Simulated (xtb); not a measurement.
xtb input (GFN2-xTB):

```bash
xtb mol.xyz --gfn 2 --ohess tight --chrg 0 --uhf 1
```
mol.xyz:
```
13

C      1.61981357    -0.65163529    -0.17244326
C      1.46041559     0.80414856     0.16269720
C      0.03900416     0.51187948     0.48635332
C      0.20224798    -0.77659896     0.22465976
C     -1.18912774    -0.97908015    -0.30659939
C     -1.39020019     0.52621195     0.04103648
H      2.35040841    -1.22008552     0.40074379
H      1.62072377     1.46050586    -0.74861293
H      2.07222117     1.15882824     0.96431263
H     -1.33354857    -1.18873366    -1.37642246
H     -1.84893107    -1.61305959     0.31801664
H     -1.55040402     1.15601920    -0.82110652
H     -2.10160093     0.74792216     0.80368234
```

Output:

```
-----------------------------------------------------------
     |                   =====================                   |
     |                           x T B                           |
     |                   =====================                   |
     |                         S. Grimme                         |
     |          Mulliken Center for Theoretical Chemistry        |
     |                    University of Bonn                     |
      -----------------------------------------------------------

   xtb is free software: you can redistribute it and/or modify it under
   the terms of the GNU Lesser General Public License as published by
   the Free Software Foundation, either version 3 of the License, or
   (at your option) any later version.

   xtb is distributed in the hope that it will be useful,
   but WITHOUT ANY WARRANTY; without even the implied warranty of
   MERCHANTABILITY or FITNESS FOR A PARTICULAR PURPOSE.  See the
   GNU Lesser General Public License for more details.

   Cite this work as:
   * C. Bannwarth, E. Caldeweyher, S. Ehlert, A. Hansen, P. Pracht,
     J. Seibert, S. Spicher, S. Grimme, WIREs Comput. Mol. Sci., 2020, 11,
     e01493. DOI: 10.1002/wcms.1493

   for GFN2-xTB:
   * C. Bannwarth, S. Ehlert and S. Grimme., J. Chem. Theory Comput., 2019,
     15, 1652-1671. DOI: 10.1021/acs.jctc.8b01176
   for GFN1-xTB:
   * S. Grimme, C. Bannwarth, P. Shushkov, J. Chem. Theory Comput., 2017,
     13, 1989-2009. DOI: 10.1021/acs.jctc.7b00118
   for GFN0-xTB:
   * P. Pracht, E. Caldeweyher, S. Ehlert, S. Grimme, ChemRxiv, 2019, preprint.
     DOI: 10.26434/chemrxiv.8326202.v1
   for GFN-FF:
   * S. Spicher and S. Grimme, Angew. Chem. Int. Ed., 2020, 59, 15665-15673.
     DOI: 10.1002/anie.202004239

   for ALPB and GBSA implicit solvation:
   * S. Ehlert, M. Stahn, S. Spicher, S. Grimme, J. Chem. Theory Comput.,
     2021, 17, 4250-4261. DOI: 10.1021/acs.jctc.1c00471

   for ddCOSMO and CPCM-X implicit solvation:
   * M. Stahn, S. Ehlert, S. Grimme, J. Phys. Chem. A,
     2023, XX, XXXX-XXXX. DOI: 10.1021/acs.jpca.3c04382

   for DFT-D4:
   * E. Caldeweyher, C. Bannwarth and S. Grimme, J. Chem. Phys., 2017,
     147, 034112. DOI: 10.1063/1.4993215
   * E. Caldeweyher, S. Ehlert, A. Hansen, H. Neugebauer, S. Spicher,
     C. Bannwarth and S. Grimme, J. Chem. Phys., 2019, 150, 154122.
     DOI: 10.1063/1.5090222
   * E. Caldeweyher, J.-M. Mewes, S. Ehlert and S. Grimme, Phys. Chem. Chem. Phys.
     2020, 22, 8499-8512. DOI: 10.1039/D0CP00502A

   for sTDA-xTB:
   * S. Grimme and C. Bannwarth, J. Chem. Phys., 2016, 145, 054103.
     DOI: 10.1063/1.4959605

   in the mass-spec context:
   * V. Asgeirsson, C. Bauer and S. Grimme, Chem. Sci., 2017, 8, 4879.
[...]
     5   6 C       10   1 H                                       1.0883732
     5   6 C       11   1 H                                       1.0875562
     6   6 C       12   1 H                                       1.0908337
     6   6 C       13   1 H                                       1.0908259

 * 2 distinct bonds (by element types)

   Z      Z             #   av. dist./Å        max./Å        min./Å
   1 H    6 C           7     1.0871303     1.0908337     1.0730051
   6 C    6 C           6     1.4845162     1.5664272     1.3742910

           -------------------------------------------------
          |               Frequency Printout                |
           -------------------------------------------------
 projected vibrational frequencies (cm⁻¹)
eigval :       -0.00    -0.00    -0.00     0.00     0.00     0.00
eigval :      102.68   231.53   406.97   529.14   578.44   737.36
eigval :      781.33   809.35   906.26   938.72   951.04   970.96
eigval :      978.78  1021.40  1038.09  1118.64  1129.12  1164.41
Molecule has no symmetry elements
It seems to be the C1 point group
eigval :     1180.93  1195.45  1281.13  1311.73  1429.12  1436.83
eigval :     1447.54  1555.12  2947.86  2966.84  2967.83  2984.05
eigval :     3001.61  3008.95  3117.64
 reduced masses (amu)
   1:  9.39   2: 10.78   3: 10.88   4: 10.15   5: 10.36   6:  9.63   7:  8.84   8:  6.38
   9:  7.77  10:  8.92  11:  3.78  12:  3.43  13:  9.03  14: 10.09  15:  5.61  16:  8.31
  17:  7.33  18:  6.16  19:  7.09  20:  3.47  21:  4.97  22:  4.46  23:  3.83  24:  4.96
  25:  4.29  26:  4.72  27: 11.36  28: 10.98  29:  2.03  30:  2.13  31:  2.29  32: 11.57
  33:  2.02  34:  1.98  35:  1.46  36:  1.50  37:  1.94  38:  1.58  39:  1.89
 IR intensities (km·mol⁻¹)
   1:  0.33   2:  0.16   3:  0.05   4:  0.02   5:  0.10   6:  0.23   7:  5.88   8:  2.83
   9:  1.41  10: 12.36  11: 17.38  12:  6.90  13:  0.18  14:  3.08  15:  0.47  16:  2.23
  17:  1.82  18:  0.50  19:  8.59  20:  4.96  21:  5.47  22:  1.90  23:  0.58  24:  3.30
  25:  0.21  26:  2.44  27:  4.06  28:  1.52  29:  0.23  30:  0.41  31:  0.73  32:  7.98
  33: 22.48  34: 41.50  35: 49.11  36: 55.88  37: 42.75  38: 41.97  39: 29.18
 Raman intensities (Ä⁴*amu⁻¹)
   1:  0.00   2:  0.00   3:  0.00   4:  0.00   5:  0.00   6:  0.00   7:  0.00   8:  0.00
   9:  0.00  10:  0.00  11:  0.00  12:  0.00  13:  0.00  14:  0.00  15:  0.00  16:  0.00
  17:  0.00  18:  0.00  19:  0.00  20:  0.00  21:  0.00  22:  0.00  23:  0.00  24:  0.00
  25:  0.00  26:  0.00  27:  0.00  28:  0.00  29:  0.00  30:  0.00  31:  0.00  32:  0.00
  33:  0.00  34:  0.00  35:  0.00  36:  0.00  37:  0.00  38:  0.00  39:  0.00
 output can be read by thermo (or use thermo option).
 writing <g98.out> molden fake output.
 recommended (thermochemical) frequency scaling factor: 1.0
           -------------------------------------------------
          |             Thermodynamic Functions             |
           -------------------------------------------------

c1  symmetry found (for desy threshold:  0.10E+00) used in thermo

          ...................................................
          :                      SETUP                      :
          :.................................................:
          :  # frequencies                          33      :
          :  # imaginary freq.                       0      :
          :  linear?                             false      :
          :  only rotor calc.                    false      :
          :  symmetry                               c1      :
          :  rotational number                       1      :
          :  scaling factor                  1.0000000      :
          :  rotor cutoff                   50.0000000 cm⁻¹ :
          :  imag. cutoff                  -20.0000000 cm⁻¹ :
          :.................................................:

    mode    ω/cm⁻¹     T·S(HO)/kcal·mol⁻¹    T·S(FR)/kcal·mol⁻¹   T·S(vib)
   ------------------------------------------------------------------------
       1    102.68    -1.01453 ( 94.68%)    -0.84298 (  5.32%)    -1.00540
       2    231.53    -0.55667 ( 99.78%)    -0.60234 (  0.22%)    -0.55677
   ------------------------------------------------------------------------

   temp. (K)  partition function   enthalpy   heat capacity  entropy
                                   cal/mol     cal/K/mol   cal/K/mol   J/K/mol
 298.15  VIB   6.03                 1641.189     14.178      9.044
         ROT  0.902E+05              888.752      2.981     25.655
         INT  0.544E+06             2529.941     17.159     34.699
         TR   0.681E+27             1481.254      4.968     39.002
         TOT                        4011.1950    22.1270    73.7010   308.3648

       T/K    H(0)-H(T)+PV         H(T)/Eh          T*S/Eh         G(T)/Eh
   ------------------------------------------------------------------------
    298.15    0.639225E-02    0.111705E+00    0.350177E-01    0.766871E-01
   ------------------------------------------------------------------------

         :::::::::::::::::::::::::::::::::::::::::::::::::::::
         ::                  THERMODYNAMIC                  ::
Note: The following floating-point exceptions are signalling: IEEE_UNDERFLOW_FLAG IEEE_DENORMAL
normal termination of xtb
         :::::::::::::::::::::::::::::::::::::::::::::::::::::
         :: total free energy         -16.141266142638 Eh   ::
         ::.................................................::
         :: total energy              -16.217953237238 Eh   ::
         :: zero point energy           0.105312551492 Eh   ::
         :: G(RRHO) w/o ZPVE           -0.028625456891 Eh   ::
         :: G(RRHO) contrib.            0.076687094601 Eh   ::
         :::::::::::::::::::::::::::::::::::::::::::::::::::::

optimized geometry written to: xtbopt.xyz

           -------------------------------------------------
          | TOTAL ENERGY              -16.217953237238 Eh   |
          | TOTAL ENTHALPY            -16.106248439706 Eh   |
          | TOTAL FREE ENERGY         -16.141266142638 Eh   |
          | GRADIENT NORM               0.000234648570 Eh/α |
          | HOMO-LUMO GAP               2.964575324007 eV   |
           -------------------------------------------------

------------------------------------------------------------------------
------------------------------------------------------------------------
 total:
 SCF:
 ANC optimizer:
 analytical hessian:
```
